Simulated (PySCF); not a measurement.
A series of related molecules.

All values: PBE0/pcSseg-1 (PySCF) at GFN2-xTB geometries, gas phase, one conformer each.

(1) Rank by the lowest IAO charge on any atom, lowest value first.
A. `CC(C)C[PH2]=S`
B. `CC(C)C[P@H](=S)C[SiH3]`
C. `C1CC1[P@@H](CC(C)C)=S`

(2) Rank by LUMO energy, highest first.
A. `CC(C)C[P@@H](=S)C1CC1`
B. `CC(=O)[P@@H](=S)CC(C)C`
C. `CC(C)C[P@H](=S)C[SiH3]`

## Answers

(1) B (-0.771 e), C (-0.612 e), A (-0.593 e).

(2) A (0.61 eV), C (0.38 eV), B (-1.56 eV).

All values together:

```json
{"SMILES": "CC(C)C[PH2]=S", "change": "parent", "formula": "C4H11PS", "μ (D)": "4.26", "HOMO (eV)": "-6.67", "LUMO (eV)": "0.51", "lowest IAO charge (e)": "-0.593 (S)", "highest IAO charge (e)": "+0.821 (P)", "lowest Hirshfeld charge (e)": "-0.314 (S)", "highest Hirshfeld charge (e)": "+0.302 (P)"}
{"SMILES": "CC(=O)[P@@H](=S)CC(C)C", "change": "H replaced by COCH3", "formula": "C6H13OPS", "μ (D)": "3.70", "HOMO (eV)": "-6.56", "LUMO (eV)": "-1.56", "lowest IAO charge (e)": "-0.592 (S)", "highest IAO charge (e)": "+0.873 (P)", "lowest Hirshfeld charge (e)": "-0.298 (S)", "highest Hirshfeld charge (e)": "+0.307 (P)"}
{"SMILES": "CC(C)C[P@H](=S)C[SiH3]", "change": "H replaced by CH2SiH3", "formula": "C5H15PSSi", "μ (D)": "4.11", "HOMO (eV)": "-6.55", "LUMO (eV)": "0.38", "lowest IAO charge (e)": "-0.771 (C)", "highest IAO charge (e)": "+0.967 (P)", "lowest Hirshfeld charge (e)": "-0.301 (S)", "highest Hirshfeld charge (e)": "+0.322 (P)"}
{"SMILES": "CC(C)C[P@@H](=S)C1CC1", "change": "H replaced by cPr", "formula": "C7H15PS", "μ (D)": "4.46", "HOMO (eV)": "-6.42", "LUMO (eV)": "0.61", "lowest IAO charge (e)": "-0.612 (S)", "highest IAO charge (e)": "+0.971 (P)", "lowest Hirshfeld charge (e)": "-0.320 (S)", "highest Hirshfeld charge (e)": "+0.324 (P)"}
```

Conformers: `[CH3:1][CH:2]([CH3:3])[CH2:4][PH2:5]=[S:6]` with C1–C2–C4–P5 -62°, C2–C4–P5–S6 -46°; `[CH3:1][C:2](=[O:3])[P@@H:4](=[S:5])[CH2:6][CH:7]([CH3:8])[CH3:9]` with C1–C2–P4–S5 73°, C2–P4–C6–C7 -167°, P4–C6–C7–C8 175°; `[CH3:1][CH:2]([CH3:3])[CH2:4][P@H:5](=[S:6])[CH2:7][SiH3:8]` with C1–C2–C4–P5 -62°, C2–C4–P5–S6 -44°, C4–P5–C7–Si8 -171°; `[CH3:1][CH:2]([CH3:3])[CH2:4][P@@H:5](=[S:6])[CH:7]1[CH2:8][CH2:9]1` with C1–C2–C4–P5 62°, C2–C4–P5–S6 45°, C4–P5–C7–C8 147°.

Problem. Give the shifts from the parent, `CC(C)C[PH2]=S`.

Solution. 
```tsv
SMILES	change in μ (D)	change in HOMO (eV)	change in LUMO (eV)
CC(=O)[P@@H](=S)CC(C)C	-0.56	+0.11	-2.07
CC(C)C[P@H](=S)C[SiH3]	-0.15	+0.12	-0.13
CC(C)C[P@@H](=S)C1CC1	+0.20	+0.25	+0.10
```

Timing: 4 timed runs behind this (PBE0/pcSseg-1 NMR shielding; inputs of 17 to 24 atoms) needed 58 s to 3.5 min of wall time each, on one thread of Arm Neoverse V1 (where recorded). Some hosts were shared with other jobs, which can slow a run.
